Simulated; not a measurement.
Basis sets compared for (Me2Al-mu-H)2 (C4H14Al2). Total charge 0; singlet. Geometry PBE0-D4/def2-SVP. The program on 4 threads of Arm Neoverse V2 on a shared host; times are rough, and most runs start from earlier orbitals.

Cartesian coordinates in Å:
```
Al -0.735 -0.064 1.080
Al 0.736 0.064 -1.080
C -1.638 -1.767 1.414
C -0.808 1.555 2.175
C 0.808 -1.556 -2.175
C 1.637 1.767 -1.414
H -0.920 0.368 -0.605
H 0.921 -0.369 0.605
H -1.327 -2.202 2.379
H -2.732 -1.637 1.458
H -1.425 -2.513 0.632
H -1.842 1.925 2.274
H -0.436 1.365 3.196
H -0.204 2.374 1.751
H 0.198 -2.372 -1.755
H 0.445 -1.363 -3.198
H 1.842 -1.930 -2.267
H 1.425 2.513 -0.631
H 2.731 1.639 -1.461
H 1.323 2.203 -2.378
```

Binding counts from free atoms (Al doublet, C triplet, H doublet) in the same basis, without a counterpoise term.

| level | functions | energy (Eh) | HOMO (eV) | LUMO (eV) | binding per atom (eV) | wall time |
| --- | --- | --- | --- | --- | --- | --- |
| PBE-D4/def2-SVP | 162 | -644.9725 | -6.36 | -0.60 | 3.68 | 1.9 s |
| PBE0-D4/def2-SVP | 162 | -645.0670 | -7.67 | 0.17 | 3.66 | 2.5 s |

Estimate the rows for PBE-D4/def2-TZVP (with forces), PBE0-D4/def2-TZVP.


| level | functions | energy (Eh) | HOMO (eV) | LUMO (eV) | binding per atom (eV) | wall time |
| --- | --- | --- | --- | --- | --- | --- |
| PBE-D4/def2-TZVP (with forces) | 282 | -645.3259 | -6.43 | -0.67 | 3.66 | 3.9 s |
| PBE0-D4/def2-TZVP | 282 | -645.4105 | -7.69 | 0.12 | 3.64 | 6.5 s |
